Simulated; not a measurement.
Spin states of VH3, started trigonal planar. Each multiplicity (1, 3) was relaxed separately, from its own r2SCANh/def2-TZVP geometry; that of the singlet:

```xyz
4

V     -0.0009     0.0013     0.0014
H      1.6603    -0.0155    -0.0013
H     -0.8210     1.4476    -0.0160
H     -0.8385    -1.4334     0.0159
```

Charge 0. Energies are electronic, without zero-point terms. Only these multiplicities were tried. The multiplicity alone is fixed; the spatial state is the one that the search reached.

Results with frozen-core CCSD(T)/def2-TZVP (restricted for the singlet, unrestricted otherwise):

```json
[
 {"state": "singlet", "ΔE (kcal/mol)": "30.3", "<S²> of the reference": "0.00", "point group": "D3h", "bonding": "same bonds, trigonal planar", "Hessian": "minimum"},
 {"state": "triplet", "ΔE (kcal/mol)": "0.0", "<S²> of the reference": "2.07", "point group": "D3h", "bonding": "same bonds, trigonal planar", "Hessian": "minimum"}
]
```

- singlet: distances V1–H2 1.658 Å, V1–H3 1.658 Å, V1–H4 1.658 Å; angles at V1 120, 120, 120°.
- triplet: distances V1–H2 1.673 Å, V1–H3 1.673 Å, V1–H4 1.673 Å; angles at V1 120, 120, 120°.

Frozen core orbitals: 5, fewer than the noble-gas cores hold.
singlet: The log notes that the restricted HF determinant, a minimum among restricted ones, is lowered by spin polarisation, as is common in HF with low-lying triplets, stretched bonds or diradicals.
singlet: A triplet lies lower and the symmetry allows degenerate orbitals, so this restricted singlet may rest on one determinant of a state that needs two.
singlet: The T1 diagnostic is 0.046, a warning sign for a single-reference method.
